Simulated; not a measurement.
```yaml
crystal:
  periodic: [false, false, false]
  atoms:
    - {symbol: Ga, position_ang: [-0.417261, -2.319496, 0.084635]}
    - {symbol: Ga, position_ang: [-0.626715, 1.636053, -1.139550]}
    - {symbol: Ga, position_ang: [1.309254, -1.311073, 1.975076]}
    - {symbol: Ga, position_ang: [0.968423, 2.930584, 0.432290]}
    - {symbol: Ga, position_ang: [-2.095596, -0.508435, 0.634352]}
    - {symbol: As, position_ang: [1.753227, 0.472860, 0.017967]}
    - {symbol: As, position_ang: [0.798049, -1.150290, -1.749347]}
    - {symbol: As, position_ang: [-0.152954, 0.830853, 1.659713]}
    - {symbol: As, position_ang: [-1.536428, -0.581056, -1.915138]}
basis:
  gaussian: {orbitals: def2-TZVP, initial_orbitals: start.molden}
magnetization: {spin_polarized: true, initial_magnetization: 1}
hamiltonian: {xc: pbe0, dispersion: d4}
scf: {omitted_lower_state_checks: [starts]}
output: {orbitals: {seedname: orbitals}}
```

The file start.molden holds the orbitals of an earlier run on this structure, at another level or in another basis.

```sh
$ dft run in.yaml --threads 6 --pin off --events-out ev --progress --plain --max-ram 7833MiB
```

**Question.** Does this run fit into the memory that it is given?

**Answer.** No. It has 432 basis functions, and the program plans for 11 GiB where 8 GiB are given.

Cost: the PBE0-D4/def2-TZVP single point behind this (9 atoms in its input) lasted 13 s of wall time on 6 threads of Intel Xeon at 2.5 GHz. The host was shared, and the program was a development build.
